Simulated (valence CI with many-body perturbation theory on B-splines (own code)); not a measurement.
**Cn106+: electric-dipole lines**

Method: configuration interaction combined with many-body perturbation theory (CI+MBPT): four valence electrons over a frozen Dirac-Fock core [He], radial functions for each j: 11 s, 11 p, 10 d, 8 f, 5 g, 2 h, with the one-electron correlation potential Σ1 (screened to all orders), the two-electron term Σ2, the three-electron term Σ3, Breit, model QED; selected single and double excitations, second order for the rest, scaled by the run's own slope (own B-spline code, finite nucleus).

No measured spectrum was set against this ion. As an estimate, large intervals hold to a few tenths of a per cent, small ones and those within an open d or f shell to about a per cent. Among the levels kept, up to 1900 cm⁻¹ of a level comes from second order outside the variational space, and about a tenth of that is noise between levels of different J, which matters for small intervals. The start configuration was taken from a lighter ion of the sequence.

Lines 1 to 50 of 589 in falling wavelength, among levels below 355360 × 10³ cm⁻¹, chosen from the strongest by gf and those to the six lowest levels. Wavelengths and rates use the calculated energies. Electric multipoles are in the length gauge, E1 and E2 with the static RPA response of the core. Weak lines are less certain than strong ones. Lines between different terms over intervals too small for the method are left out, as are lines whose strength nearly cancels. The highest levels of a list are the least certain.

Levels are named by their leading jj configuration (3d3/2^4 stands for four electrons in 3d with j = 3/2), which in mixed levels can hold well under half, so a name can repeat and another be missing. Letters in brackets count levels of one name in rising energy.

```
λ vac (nm)                           Upper                        Lower   A (s⁻¹)  S (a.u.) with core polarisation  S without
     34.64          (2s^2 2p1/2 4d3/2) J=2       (2s^2 2p1/2 4p3/2) J=2  7.94e+07                         8.14e-03   8.14e-03
     34.17          (2s 2p1/2^2 4d3/2) J=2       (2s 2p1/2^2 4p3/2) J=2  9.67e+07                         9.52e-03   9.52e-03
     33.77          (2s 2p1/2^2 4p1/2) J=1          (2s 2p1/2^2 4s) J=0  1.81e+08                         1.03e-02   1.03e-02
     25.29          (2s 2p1/2^2 4d3/2) J=1       (2s 2p1/2^2 4p3/2) J=1  2.01e+08                         4.81e-03   4.81e-03
     23.20          (2s^2 2p1/2 4p1/2) J=1          (2s^2 2p1/2 4s) J=1  1.12e+09                         2.07e-02   2.07e-02
     23.14          (2s^2 2p1/2 4d3/2) J=1       (2s^2 2p1/2 4p3/2) J=1  2.67e+08                         4.90e-03   4.90e-03
     22.01          (2s^2 2p1/2 4p1/2) J=1          (2s^2 2p1/2 4s) J=0  6.59e+08                         1.04e-02   1.04e-02
     20.77          (2s 2p1/2^2 4p1/2) J=0          (2s 2p1/2^2 4s) J=1  2.38e+09                         1.05e-02   1.05e-02
     20.13          (2s 2p1/2^2 4p1/2) J=1          (2s 2p1/2^2 4s) J=1  1.76e+09                         2.12e-02   2.12e-02
     17.43          (2s 2p1/2^2 3p1/2) J=1          (2s 2p1/2^2 3s) J=0  3.07e+08                         2.40e-03   2.40e-03
     14.84      (2s 2p1/2 2p3/2 3p1/2) J=3  (2s 2p1/2 2p3/2 3s) J=2 [b]  7.12e+08                         8.04e-03   8.04e-03
     13.90          (2s^2 2p1/2 4p1/2) J=0          (2s^2 2p1/2 4s) J=1  8.07e+09                         1.07e-02   1.07e-02
     13.83          (2s^2 2p1/2 4d3/2) J=2       (2s^2 2p3/2 3p1/2) J=2  2.27e+08                         1.48e-03   1.48e-03
     13.06  (2s 2p1/2 2p3/2 3p1/2) J=2 [a]  (2s 2p1/2 2p3/2 3s) J=1 [a]  7.37e+08                         4.05e-03   4.05e-03
     13.04          (2s 2p1/2^2 3d3/2) J=1       (2s 2p1/2^2 3p3/2) J=1  3.86e+08                         1.27e-03   1.27e-03
     11.90  (2s 2p1/2 2p3/2 3p1/2) J=1 [b]  (2s 2p1/2 2p3/2 3s) J=1 [c]  1.40e+09                         3.49e-03   3.49e-03
     11.61      (2s 2p1/2 2p3/2 3p1/2) J=0  (2s 2p1/2 2p3/2 3s) J=1 [c]  2.64e+09                         2.04e-03   2.04e-03
     11.44  (2s 2p1/2 2p3/2 3p1/2) J=2 [c]  (2s 2p1/2 2p3/2 3s) J=2 [c]  1.36e+09                         5.01e-03   5.01e-03
     11.40          (2s^2 2p1/2 3d3/2) J=2       (2s^2 2p1/2 3p3/2) J=2  5.94e+08                         2.17e-03   2.17e-03
     11.24  (2s 2p1/2 2p3/2 3p1/2) J=1 [b]  (2s 2p1/2 2p3/2 3s) J=2 [c]  9.73e+08                         2.05e-03   2.05e-03
     11.06       (2p1/2^2 2p3/2 3p1/2) J=2       (2p1/2^2 2p3/2 3s) J=1  1.99e+09                         6.65e-03   6.65e-03
     11.01          (2s 2p1/2^2 3d3/2) J=2       (2s 2p1/2^2 3p3/2) J=2  7.00e+08                         2.30e-03   2.30e-03
     10.74       (2p1/2^2 2p3/2 3p1/2) J=1       (2p1/2^2 2p3/2 3s) J=1  7.29e+08                         1.34e-03   1.34e-03
     9.664  (2s 2p1/2 2p3/2 3p1/2) J=2 [a]      (2s 2p1/2 2p3/2 3s) J=3  1.13e+09                         2.52e-03   2.52e-03
     9.512  (2s 2p1/2 2p3/2 3p1/2) J=1 [b]      (2s 2p1/2 2p3/2 3s) J=0  1.37e+09                         1.75e-03   1.75e-03
     9.445          (2s^2 2p1/2 3d3/2) J=1       (2s^2 2p1/2 3p3/2) J=1  9.54e+08                         1.19e-03   1.19e-03
     9.314       (2p1/2^2 2p3/2 3p1/2) J=2       (2p1/2^2 2p3/2 3s) J=2  3.48e+09                         6.93e-03   6.93e-03
     9.267  (2s 2p1/2 2p3/2 3p1/2) J=2 [c]  (2s 2p1/2 2p3/2 3s) J=1 [b]  2.80e+09                         5.49e-03   5.49e-03
     9.086       (2p1/2^2 2p3/2 3p1/2) J=1       (2p1/2^2 2p3/2 3s) J=2  6.14e+09                         6.82e-03   6.82e-03
     8.948          (2s^2 2p1/2 3p1/2) J=1          (2s^2 2p1/2 3s) J=1  4.94e+09                         5.24e-03   5.24e-03
     8.875          (2s^2 2p1/2 4d5/2) J=3  (2s 2p1/2 2p3/2 3s) J=2 [b]  7.42e+08                         1.79e-03   1.79e-03
     8.867          (2s^2 2p1/2 3p1/2) J=1          (2s^2 2p1/2 3s) J=0  2.56e+09                         2.65e-03   2.65e-03
     8.840          (2s 2p1/2^2 4f7/2) J=3       (2s 2p1/2^2 4d5/2) J=2  2.56e+10                         6.11e-02   6.11e-02
     8.434          (2s 2p1/2^2 4f7/2) J=4       (2s 2p1/2^2 4d5/2) J=3  3.10e+10                         8.26e-02   8.26e-02
     8.428      (2s 2p1/2 2p3/2 3p1/2) J=3      (2s 2p1/2 2p3/2 3s) J=3  4.14e+09                         8.57e-03   8.57e-03
     8.413          (2s^2 2p1/2 4f7/2) J=4       (2s^2 2p1/2 4d5/2) J=3  3.11e+10                         8.23e-02   8.23e-02
     8.387          (2s^2 2p1/2 4f7/2) J=3       (2s^2 2p1/2 4d5/2) J=3  1.50e+09                         3.05e-03   3.05e-03
     8.355          (2s^2 2p1/2 4f7/2) J=3       (2s^2 2p1/2 4d5/2) J=2  3.02e+10                         6.10e-02   6.10e-02
     8.280          (2s 2p1/2^2 4f7/2) J=3       (2s 2p1/2^2 4d5/2) J=3  1.55e+09                         3.04e-03   3.04e-03
     8.135  (2s 2p1/2 2p3/2 3p1/2) J=1 [a]  (2s 2p1/2 2p3/2 3s) J=2 [a]  8.06e+09                         6.42e-03   6.42e-03
     7.828          (2s^2 2p3/2 3p1/2) J=2          (2s^2 2p3/2 3s) J=1  4.80e+09                         5.69e-03   5.69e-03
     7.788  (2s 2p1/2 2p3/2 3p1/2) J=2 [a]  (2s 2p1/2 2p3/2 3s) J=2 [a]  4.99e+09                         5.82e-03   5.82e-03
     7.604          (2s 2p1/2^2 3p1/2) J=1          (2s 2p1/2^2 3s) J=1  8.77e+09                         5.71e-03   5.71e-03
     7.517          (2s^2 2p3/2 3p1/2) J=1          (2s^2 2p3/2 3s) J=1  2.03e+09                         1.28e-03   1.28e-03
     7.321          (2s^2 2p1/2 4d5/2) J=2  (2s 2p1/2 2p3/2 3s) J=1 [a]  1.43e+09                         1.39e-03   1.39e-03
     7.175          (2s 2p1/2^2 3p1/2) J=0          (2s 2p1/2^2 3s) J=1  1.52e+10                         2.78e-03   2.78e-03
     7.033          (2s^2 2p3/2 3p1/2) J=2          (2s^2 2p3/2 3s) J=2  6.63e+09                         5.69e-03   5.69e-03
     6.780          (2s^2 2p3/2 3p1/2) J=1          (2s^2 2p3/2 3s) J=2  1.32e+10                         6.08e-03   6.08e-03
     6.230  (2s 2p1/2 2p3/2 3p1/2) J=2 [b]  (2s 2p1/2 2p3/2 3s) J=2 [b]  3.33e+09                         1.99e-03   1.99e-03
     5.843          (2s^2 2p1/2 4p3/2) J=2          (2s^2 2p3/2 3s) J=1  2.42e+09                         1.19e-03   1.19e-03
```

Timing: the run behind this needed 3.1 min of wall time on one thread of Arm Neoverse N1. The host was shared with other jobs, which can slow a run.
